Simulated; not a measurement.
Molecular dynamics of C2H5PSi

The input (input.yaml):

```yaml
crystal:
  periodic: [false, false, false]
  atoms:
    - { symbol: C, position_ang: [1.428861, 1.020315, -1.866206] }
    - { symbol: C, position_ang: [0.866573, 0.731295, -0.837731] }
    - { symbol: Si, position_ang: [0.004349, 0.277569, 0.706786] }
    - { symbol: P, position_ang: [-1.782828, -0.983803, 0.254272] }
    - { symbol: H, position_ang: [1.934237, 1.281668, -2.785364] }
    - { symbol: H, position_ang: [-0.407789, 1.499942, 1.363039] }
    - { symbol: H, position_ang: [0.966916, -0.384949, 1.564759] }
    - { symbol: H, position_ang: [-0.999708, -2.124158, -0.023393] }
    - { symbol: H, position_ang: [-1.922112, -1.364079, 1.606737] }
magnetization:
  spin_polarized: true
basis:
  gaussian: { orbitals: STO-3G }
hamiltonian:
  xc: b3lyp
md:
  timestep: 1.0
  n_steps: 119
  ensemble: nve
  temperature: 500.0
  initial_velocities: maxwell_boltzmann
  seed: 407294
  masses: [{ species: H, mass: 10.0 }]
```

Command:

```bash
$ dft run input.yaml --threads 1 --pin off --max-ram 2048MiB --backend cpu --events-out ev --progress --plain --runs-dir out
```

It starts from a relaxed structure.

Output, in part (one step line in 2, the closing report, with atoms numbered from 0):

```
md step     0: t =     0.00 fs  T =   500.0 K  F+E_penalty+E_count = -19097.96357405 eV  E_kin = 0.452410 eV  conserved = -19097.51116405 eV  (24 SCF iters)
md step     2: t =     2.00 fs  T =   464.9 K  F+E_penalty+E_count = -19097.93100071 eV  E_kin = 0.420633 eV  conserved = -19097.51036729 eV  (25 SCF iters)
md step     4: t =     4.00 fs  T =   400.8 K  F+E_penalty+E_count = -19097.87252448 eV  E_kin = 0.362649 eV  conserved = -19097.50987538 eV  (25 SCF iters)
md step     6: t =     6.00 fs  T =   340.0 K  F+E_penalty+E_count = -19097.81778666 eV  E_kin = 0.307678 eV  conserved = -19097.51010843 eV  (26 SCF iters)
md step     8: t =     8.00 fs  T =   278.6 K  F+E_penalty+E_count = -19097.76163799 eV  E_kin = 0.252094 eV  conserved = -19097.50954391 eV  (27 SCF iters)
md step    10: t =    10.00 fs  T =   246.7 K  F+E_penalty+E_count = -19097.73262008 eV  E_kin = 0.223258 eV  conserved = -19097.50936164 eV  (24 SCF iters)
md step    12: t =    12.00 fs  T =   251.4 K  F+E_penalty+E_count = -19097.73775899 eV  E_kin = 0.227454 eV  conserved = -19097.51030483 eV  (26 SCF iters)
md step    14: t =    14.00 fs  T =   239.8 K  F+E_penalty+E_count = -19097.72747331 eV  E_kin = 0.216957 eV  conserved = -19097.51051636 eV  (27 SCF iters)
md step    16: t =    16.00 fs  T =   200.0 K  F+E_penalty+E_count = -19097.69069217 eV  E_kin = 0.180972 eV  conserved = -19097.50972030 eV  (24 SCF iters)
md step    18: t =    18.00 fs  T =   172.3 K  F+E_penalty+E_count = -19097.66583337 eV  E_kin = 0.155938 eV  conserved = -19097.50989562 eV  (24 SCF iters)
md step    20: t =    20.00 fs  T =   155.5 K  F+E_penalty+E_count = -19097.65044934 eV  E_kin = 0.140681 eV  conserved = -19097.50976792 eV  (24 SCF iters)
md step    22: t =    22.00 fs  T =   158.0 K  F+E_penalty+E_count = -19097.65227015 eV  E_kin = 0.142929 eV  conserved = -19097.50934139 eV  (24 SCF iters)
md step    24: t =    24.00 fs  T =   198.0 K  F+E_penalty+E_count = -19097.68921240 eV  E_kin = 0.179139 eV  conserved = -19097.51007375 eV  (24 SCF iters)
md step    26: t =    26.00 fs  T =   234.9 K  F+E_penalty+E_count = -19097.72297246 eV  E_kin = 0.212512 eV  conserved = -19097.51046074 eV  (27 SCF iters)
md step    28: t =    28.00 fs  T =   244.4 K  F+E_penalty+E_count = -19097.73100707 eV  E_kin = 0.221166 eV  conserved = -19097.50984080 eV  (25 SCF iters)
md step    30: t =    30.00 fs  T =   256.7 K  F+E_penalty+E_count = -19097.74204890 eV  E_kin = 0.232240 eV  conserved = -19097.50980934 eV  (26 SCF iters)
md step    32: t =    32.00 fs  T =   276.2 K  F+E_penalty+E_count = -19097.75998746 eV  E_kin = 0.249871 eV  conserved = -19097.51011683 eV  (25 SCF iters)
md step    34: t =    34.00 fs  T =   288.3 K  F+E_penalty+E_count = -19097.77078237 eV  E_kin = 0.260895 eV  conserved = -19097.50988782 eV  (26 SCF iters)
md step    36: t =    36.00 fs  T =   303.5 K  F+E_penalty+E_count = -19097.78457316 eV  E_kin = 0.274656 eV  conserved = -19097.50991761 eV  (26 SCF iters)
md step    38: t =    38.00 fs  T =   317.8 K  F+E_penalty+E_count = -19097.79804702 eV  E_kin = 0.287590 eV  conserved = -19097.51045674 eV  (26 SCF iters)
md step    40: t =    40.00 fs  T =   301.3 K  F+E_penalty+E_count = -19097.78295931 eV  E_kin = 0.272595 eV  conserved = -19097.51036397 eV  (26 SCF iters)
md step    42: t =    42.00 fs  T =   259.5 K  F+E_penalty+E_count = -19097.74453559 eV  E_kin = 0.234827 eV  conserved = -19097.50970849 eV  (25 SCF iters)
md step    44: t =    44.00 fs  T =   228.2 K  F+E_penalty+E_count = -19097.71624243 eV  E_kin = 0.206483 eV  conserved = -19097.50975962 eV  (25 SCF iters)
md step    46: t =    46.00 fs  T =   209.9 K  F+E_penalty+E_count = -19097.69967606 eV  E_kin = 0.189923 eV  conserved = -19097.50975269 eV  (27 SCF iters)
md step    48: t =    48.00 fs  T =   205.8 K  F+E_penalty+E_count = -19097.69574902 eV  E_kin = 0.186190 eV  conserved = -19097.50955940 eV  (24 SCF iters)
md step    50: t =    50.00 fs  T =   222.0 K  F+E_penalty+E_count = -19097.71096927 eV  E_kin = 0.200885 eV  conserved = -19097.51008407 eV  (24 SCF iters)
md step    52: t =    52.00 fs  T =   228.8 K  F+E_penalty+E_count = -19097.71741334 eV  E_kin = 0.207013 eV  conserved = -19097.51040000 eV  (24 SCF iters)
md step    54: t =    54.00 fs  T =   208.1 K  F+E_penalty+E_count = -19097.69817650 eV  E_kin = 0.188284 eV  conserved = -19097.50989237 eV  (24 SCF iters)
md step    56: t =    56.00 fs  T =   187.0 K  F+E_penalty+E_count = -19097.67885671 eV  E_kin = 0.169214 eV  conserved = -19097.50964236 eV  (24 SCF iters)
md step    58: t =    58.00 fs  T =   183.2 K  F+E_penalty+E_count = -19097.67542950 eV  E_kin = 0.165718 eV  conserved = -19097.50971133 eV  (27 SCF iters)
md step    60: t =    60.00 fs  T =   196.5 K  F+E_penalty+E_count = -19097.68735434 eV  E_kin = 0.177839 eV  conserved = -19097.50951542 eV  (25 SCF iters)
md step    62: t =    62.00 fs  T =   236.5 K  F+E_penalty+E_count = -19097.72361661 eV  E_kin = 0.213946 eV  conserved = -19097.50967093 eV  (26 SCF iters)
md step    64: t =    64.00 fs  T =   290.6 K  F+E_penalty+E_count = -19097.77328134 eV  E_kin = 0.262956 eV  conserved = -19097.51032541 eV  (26 SCF iters)
md step    66: t =    66.00 fs  T =   320.9 K  F+E_penalty+E_count = -19097.80074002 eV  E_kin = 0.290369 eV  conserved = -19097.51037088 eV  (26 SCF iters)
md step    68: t =    68.00 fs  T =   322.7 K  F+E_penalty+E_count = -19097.80189119 eV  E_kin = 0.291947 eV  conserved = -19097.50994372 eV  (25 SCF iters)
md step    70: t =    70.00 fs  T =   318.1 K  F+E_penalty+E_count = -19097.79784958 eV  E_kin = 0.287855 eV  conserved = -19097.50999445 eV  (26 SCF iters)
md step    72: t =    72.00 fs  T =   310.0 K  F+E_penalty+E_count = -19097.79039820 eV  E_kin = 0.280497 eV  conserved = -19097.50990142 eV  (26 SCF iters)
md step    74: t =    74.00 fs  T =   303.8 K  F+E_penalty+E_count = -19097.78479394 eV  E_kin = 0.274904 eV  conserved = -19097.50989013 eV  (25 SCF iters)
md step    76: t =    76.00 fs  T =   298.5 K  F+E_penalty+E_count = -19097.78037277 eV  E_kin = 0.270114 eV  conserved = -19097.51025850 eV  (27 SCF iters)
md step    78: t =    78.00 fs  T =   273.6 K  F+E_penalty+E_count = -19097.75778150 eV  E_kin = 0.247576 eV  conserved = -19097.51020526 eV  (27 SCF iters)
md step    80: t =    80.00 fs  T =   230.9 K  F+E_penalty+E_count = -19097.71868965 eV  E_kin = 0.208914 eV  conserved = -19097.50977584 eV  (25 SCF iters)
md step    82: t =    82.00 fs  T =   194.9 K  F+E_penalty+E_count = -19097.68594294 eV  E_kin = 0.176306 eV  conserved = -19097.50963647 eV  (27 SCF iters)
md step    84: t =    84.00 fs  T =   176.6 K  F+E_penalty+E_count = -19097.66946693 eV  E_kin = 0.159822 eV  conserved = -19097.50964459 eV  (24 SCF iters)
md step    86: t =    86.00 fs  T =   177.2 K  F+E_penalty+E_count = -19097.66990961 eV  E_kin = 0.160323 eV  conserved = -19097.50958649 eV  (24 SCF iters)
md step    88: t =    88.00 fs  T =   198.3 K  F+E_penalty+E_count = -19097.68919443 eV  E_kin = 0.179447 eV  conserved = -19097.50974792 eV  (24 SCF iters)
md step    90: t =    90.00 fs  T =   228.8 K  F+E_penalty+E_count = -19097.71716543 eV  E_kin = 0.207068 eV  conserved = -19097.51009790 eV  (24 SCF iters)
md step    92: t =    92.00 fs  T =   248.4 K  F+E_penalty+E_count = -19097.73485946 eV  E_kin = 0.224766 eV  conserved = -19097.51009304 eV  (27 SCF iters)
md step    94: t =    94.00 fs  T =   257.8 K  F+E_penalty+E_count = -19097.74304095 eV  E_kin = 0.233294 eV  conserved = -19097.50974682 eV  (27 SCF iters)
md step    96: t =    96.00 fs  T =   277.1 K  F+E_penalty+E_count = -19097.76041145 eV  E_kin = 0.250746 eV  conserved = -19097.50966576 eV  (26 SCF iters)
md step    98: t =    98.00 fs  T =   312.7 K  F+E_penalty+E_count = -19097.79270832 eV  E_kin = 0.282905 eV  conserved = -19097.50980290 eV  (27 SCF iters)
md step   100: t =   100.00 fs  T =   355.3 K  F+E_penalty+E_count = -19097.83155841 eV  E_kin = 0.321462 eV  conserved = -19097.51009676 eV  (25 SCF iters)
md step   102: t =   102.00 fs  T =   384.5 K  F+E_penalty+E_count = -19097.85846705 eV  E_kin = 0.347948 eV  conserved = -19097.51051891 eV  (25 SCF iters)
md step   104: t =   104.00 fs  T =   374.8 K  F+E_penalty+E_count = -19097.84968829 eV  E_kin = 0.339160 eV  conserved = -19097.51052804 eV  (26 SCF iters)
md step   106: t =   106.00 fs  T =   325.6 K  F+E_penalty+E_count = -19097.80463401 eV  E_kin = 0.294577 eV  conserved = -19097.51005705 eV  (27 SCF iters)
md step   108: t =   108.00 fs  T =   265.7 K  F+E_penalty+E_count = -19097.75005778 eV  E_kin = 0.240399 eV  conserved = -19097.50965889 eV  (27 SCF iters)
md step   110: t =   110.00 fs  T =   222.1 K  F+E_penalty+E_count = -19097.71054492 eV  E_kin = 0.200990 eV  conserved = -19097.50955477 eV  (24 SCF iters)
md step   112: t =   112.00 fs  T =   203.2 K  F+E_penalty+E_count = -19097.69349624 eV  E_kin = 0.183836 eV  conserved = -19097.50966031 eV  (24 SCF iters)
md step   114: t =   114.00 fs  T =   201.4 K  F+E_penalty+E_count = -19097.69223321 eV  E_kin = 0.182273 eV  conserved = -19097.50995977 eV  (24 SCF iters)
md step   116: t =   116.00 fs  T =   197.5 K  F+E_penalty+E_count = -19097.68892118 eV  E_kin = 0.178693 eV  conserved = -19097.51022780 eV  (24 SCF iters)
md step   118: t =   118.00 fs  T =   175.5 K  F+E_penalty+E_count = -19097.66885820 eV  E_kin = 0.158786 eV  conserved = -19097.51007255 eV  (27 SCF iters)
md step   119: t =   119.00 fs  T =   159.9 K  F+E_penalty+E_count = -19097.65451310 eV  E_kin = 0.144674 eV  conserved = -19097.50983953 eV  (25 SCF iters)
Total energy: -19097.65470534 eV, -701.8258655660 hartree
Atom 0 at     1.407369     0.935464    -1.845720 Å, force    -0.116731    -0.451692    -0.087759 eV/Å
Atom 1 at     0.845258     0.658872    -0.823858 Å, force    -0.273653     0.436543     1.583249 eV/Å
Atom 2 at    -0.019409     0.391104     0.767202 Å, force    -0.154310    -1.661775    -0.975731 eV/Å
Atom 3 at    -1.774318    -0.918213     0.289694 Å, force    -0.142364    -0.658840     0.510138 eV/Å
Atom 4 at     1.861706     0.998466    -2.795131 Å, force     0.620661     0.371457    -1.107283 eV/Å
Atom 5 at    -0.392568     1.582029     1.420691 Å, force    -0.276964     1.003284     0.198550 eV/Å
Atom 6 at     0.757213    -0.367818     1.704089 Å, force     0.647354     0.052741     0.067178 eV/Å
Atom 7 at    -1.068722    -1.951667    -0.366717 Å, force     0.299046     0.569337    -0.574995 eV/Å
Atom 8 at    -1.494304    -1.685707     1.442185 Å, force    -0.603038     0.338944     0.386653 eV/Å
Dipole moment:     0.045006    -0.028365     0.096538 e Å
```

The run went to its last step. The conserved energy stayed within 0.21 meV per atom of its start (net change 0.15 meV per atom), so the integration is sound. The temperature averaged 0.52 of the 500 K drawn at the start: a run that starts near a minimum puts about half its kinetic energy into the potential. A run of 0.12 ps of so small a system gives no equilibrium averages. Limits of this set-up: minimal basis.

The same pairs are bonded in the first frame and the last. Pairs count as bonded within 1.25 times the sum of covalent radii (0.12 Å more for H–H).

Last frame:

```xyz
9
Properties=species:S:1:pos:R:3
C 1.407 0.935 -1.846
C 0.845 0.659 -0.824
Si -0.019 0.391 0.767
P -1.774 -0.918 0.290
H 1.862 0.999 -2.795
H -0.393 1.582 1.421
H 0.757 -0.368 1.704
H -1.069 -1.952 -0.367
H -1.494 -1.686 1.442
```

The run took 11 min on 1 CPU thread of a shared host.
